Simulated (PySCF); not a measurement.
One ligand changed at a time: L-Cu-X. All species are isolated molecules in the gas phase. One relaxed conformer stands for each flexible species; it need not be the lowest. Multiplicities are imposed; where one is given, others were not computed.

Method: B3LYP-D3(BJ)/def2-TZVP // TPSS-D3(BJ)/def2-SVP (PySCF). All candidates: neutral, multiplicity 1. B3LYP has the VWN-RPA correlation part, as in Gaussian. 

```yaml
HOMO–LUMO gap: 4.36 eV
HOMO: -5.53 eV
LUMO: -1.17 eV
```

Problem. Name which member has these values.
(A) [Cu(CO)(CH3)]
(B) [Cu(H2O)(CH3)]
(C) [Cu(CNH)(OH)]
(D) [Cu(NH3)(H)]

Solution. B, [Cu(H2O)(CH3)]. The others give [Cu(CNH)(OH)]: 4.65 eV, -6.22 eV, -1.57 eV; [Cu(CO)(CH3)]: 3.94 eV, -6.45 eV, -2.51 eV; [Cu(NH3)(H)]: 4.81 eV, -5.55 eV, -0.74 eV
